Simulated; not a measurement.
Species: Lv. Configuration: [Rn] 5f14 6d10 7s2 7p4 (a chosen configuration; the ground configuration is not known).

Calculated with a radial shooting solver on a logarithmic mesh with Libxc functionals: scalar-relativistic Kohn-Sham, r2SCAN, spin-unpolarised, spherical densities, finite nucleus; meta-GGA in the generalised Kohn-Sham scheme; Fermi nuclear charge, rms radius 6.12 fm (estimated from 0.836 A^(1/3) + 0.57 fm).

Energy parts (eV):
total: -1405523.35
kinetic: 1924768.16
electron-nucleus: -3803161.71
Hartree: 492728.19
exchange-correlation: -19858.00

Orbitals (lengths in bohr, moments of r in powers of bohr; r(max) is where P^2 peaks; r(90%) holds 90 % of the orbital's charge):
| orbital | occ. | eigenvalue (eV) | r(90%) | <r> | <r^2> | r(max) |
|---|---|---|---|---|---|---|
| 1s | 2 | -212204.5 | 0.0176 | 0.009131 | 0.0001233 | 0.004745 |
| 2s | 2 | -44056.18 | 0.0611 | 0.03841 | 0.001783 | 0.03185 |
| 2p | 6 | -32177.51 | 0.0654 | 0.03966 | 0.001944 | 0.03032 |
| 3s | 2 | -11942.16 | 0.149 | 0.1008 | 0.01171 | 0.09299 |
| 3p | 6 | -8784.226 | 0.168 | 0.1118 | 0.01455 | 0.1029 |
| 3d | 10 | -7007.634 | 0.160 | 0.1037 | 0.01255 | 0.08575 |
| 4s | 2 | -3492.439 | 0.307 | 0.2150 | 0.05222 | 0.2066 |
| 4p | 6 | -2471.164 | 0.352 | 0.2444 | 0.06784 | 0.2345 |
| 4d | 10 | -1793.791 | 0.372 | 0.2529 | 0.07345 | 0.2377 |
| 4f | 14 | -1185.142 | 0.363 | 0.2393 | 0.06586 | 0.2000 |
| 5s | 2 | -947.0556 | 0.594 | 0.4230 | 0.2000 | 0.4110 |
| 5p | 6 | -606.4949 | 0.696 | 0.4932 | 0.2727 | 0.4753 |
| 5d | 10 | -355.6086 | 0.794 | 0.5530 | 0.3459 | 0.5210 |
| 5f | 14 | -127.7498 | 0.955 | 0.6399 | 0.4731 | 0.5653 |
| 6s | 2 | -193.4612 | 1.18 | 0.8442 | 0.7935 | 0.8019 |
| 6p | 6 | -96.4796 | 1.49 | 1.053 | 1.238 | 0.9747 |
| 6d | 10 | -27.2007 | 2.06 | 1.405 | 2.251 | 1.213 |
| 7s | 2 | -22.1721 | 2.83 | 1.967 | 4.349 | 1.741 |
| 7p | 4 | -5.3590 | 4.52 | 3.025 | 10.48 | 2.495 |

The highest occupied level is 7p at -5.359 eV. The electron density at the nucleus is 5.914e+07 e/bohr^3 (large components only). The density falls to 0.001 e/bohr^3 at r = 4.90 bohr.

The calculation behind this took 0.13 s on one thread (processor not recorded).
